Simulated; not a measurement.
Reactions of ClGaGeH4, SMILES `[Cl][GaH][GeH3]`.

Computed with an electronic-structure code on PBE0-D4/def2-TZVP structures; ΔE is electronic, products minus reactants. CBS: MP2 limit from def2 TZ/QZ plus the TZ coupled-cluster correction, frozen cores. This one scheme is used for every species, atoms too. Functionals use def2-TZVPP. No spin–orbit coupling; open shells (•) take unrestricted orbitals. Spin–orbit coupling would lower the free atoms: a little for Cl; clearly for Ga, Ge. For Ga, Ge, Se outer-core shells are correlated without core-valence functions, so the limit isn't a true one: a few kJ/mol of doubt a bond, and 10 to 20 or more in all where bonds break to atoms. Scalar relativity is left out up to krypton. One conformer a species, not always the lowest.

| reaction | B2PLYP (kJ/mol) | ωB97X-V (kJ/mol) | PBE-D4 (kJ/mol) | r2SCAN-D4 (kJ/mol) | CCSD(T)/CBS(def2) (kJ/mol) |
| --- | --- | --- | --- | --- | --- |
| `[Cl][GaH][GeH3]` + `[SiH3][SeH]` → `[SiH3][Se][GaH][Cl]` + GeH₄ | -72 | -72 | -67 | -73 | -75 |
| `[Cl][GaH][GeH3]` → Cl• + Ga• + Ge• + 4 H• | 1706 | 1761 | 1717 | 1756 | 1755 |
| `[Cl][GaH][GeH3]` + `C=C[SiH2]S` → `C=C[SiH2][S][GeH3]` + `[Cl][GaH2]` | -5 | -12 | -4 | -8 | -10 |
| `[Cl][GaH][GeH3]` → `[Cl][GaH2]` + `[GeH2]` | 203 | 213 | 215 | 226 | 213 |
| `[Cl][GaH][GeH3]` + `CC=N` → `C/C=[N]\[GeH3]` + `[Cl][GaH2]` | 50 | 48 | 58 | 52 | 51 |
| `[Cl][GaH][GeH3]` + `C[SeH]` → `C[Se][GaH][Cl]` + GeH₄ | -70 | -70 | -67 | -73 | -73 |
| `[Cl][GaH][GeH3]` + `BO` → `B[O][GeH3]` + `[Cl][GaH2]` | 16 | 14 | 33 | 22 | 22 |
| `[Cl][GaH][GeH3]` + `OB(O)O` → `OB(O)[O][GeH3]` + `[Cl][GaH2]` | 11 | 7 | 28 | 17 | 15 |
| `[Cl][GaH][GeH3]` + `NCN` → `NC[NH][GaH][Cl]` + GeH₄ | -16 | -16 | -6 | -14 | -18 |
| `[Cl][GaH][GeH3]` + `CCNCN` → `NC[NH][GaH][Cl]` + `C[CH2][GeH3]` | -61 | -56 | -49 | -57 | -65 |

Largest T1 diagnostic: 0.014, for `BO`.

Wall-clock times of runs on species here (3 to 15 atoms): PBE-D4/def2-TZVPP single point (20 runs), 0.5 to 4.3 s each on 2 to 4 threads, plus one NVIDIA H100 GPU for one of the runs; PBE0-D4/def2-TZVP vibrational analysis (16 runs), 3 s to 3.6 min each on 2 to 4 threads, plus one NVIDIA H100 GPU for 3 of the runs. They ran on various AMD EPYC and Arm Neoverse processors (where recorded). Some hosts and some GPUs were shared, so the times are rough. The program was a development build.
